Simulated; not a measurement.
`[NH2][SbH][CH2]S` and `[CH3][SbH][CH2]S` differ in one atom or group.

PBE0-D4/def2-TZVP geometries, multiplicity 1. Each molecule was computed in one conformer, which needn't be the lowest.

Elements past krypton have def2 core potentials.  Spin–orbit coupling is left out; it splits and shifts lone-pair levels of the heavy atoms by tenths of an eV.

```json
{"property": "LUMO energy (PBE/def2-TZVPP) / eV", "`[NH2][SbH][CH2]S`": "-1.33"}
{"property": "size of the dipole moment (PBE/def2-TZVPP) / D", "`[NH2][SbH][CH2]S`": "1.71"}
{"property": "LUMO energy (ωB97M-V/def2-TZVPP) / eV", "`[NH2][SbH][CH2]S`": "1.04"}
{"property": "HOMO energy (ωB97M-V/def2-TZVPP) / eV", "`[NH2][SbH][CH2]S`": "-8.64"}
{"property": "LUMO energy (B3LYP/def2-TZVPP) / eV", "`[NH2][SbH][CH2]S`": "-0.81"}
{"property": "HOMO–LUMO gap (PBE0/def2-TZVPP) / eV", "`[NH2][SbH][CH2]S`": "5.93"}
```

(1) What does the change do to each property? (Estimate.)

Results:

(1) Computed: 
```csv
property,`[CH3][SbH][CH2]S`,shift
LUMO energy (PBE/def2-TZVPP) / eV,-1.33,0.00
size of the dipole moment (PBE/def2-TZVPP) / D,0.86,-0.85
LUMO energy (ωB97M-V/def2-TZVPP) / eV,1.09,0.05
HOMO energy (ωB97M-V/def2-TZVPP) / eV,-8.47,0.17
LUMO energy (B3LYP/def2-TZVPP) / eV,-0.78,0.03
HOMO–LUMO gap (PBE0/def2-TZVPP) / eV,5.83,-0.10
```

Dipoles are sizes alone; their direction can turn.

Positive LUMOs are unbound, so they and the gaps depend on the basis.

B3LYP here is the variant with VWN-RPA as its local correlation; programs differ in this.

Wall-clock times of runs on species here (10 to 11 atoms): PBE0-D4/def2-TZVPP single point (2 runs), 2.6 to 3.1 s each; B97M-V/def2-TZVPP single point, 6 s; wB97M-V/def2-TZVPP single point (2 runs), 9 to 12 s each; PBE0-D4/def2-TZVP relaxation (2 runs), 27 to 36 s each; PBE0-D4/def2-TZVP vibrational analysis, 2.7 min. They ran on 4 threads of AMD EPYC 7R43 or Arm Neoverse V2. The hosts were shared, so the times are rough. The program was a development build.
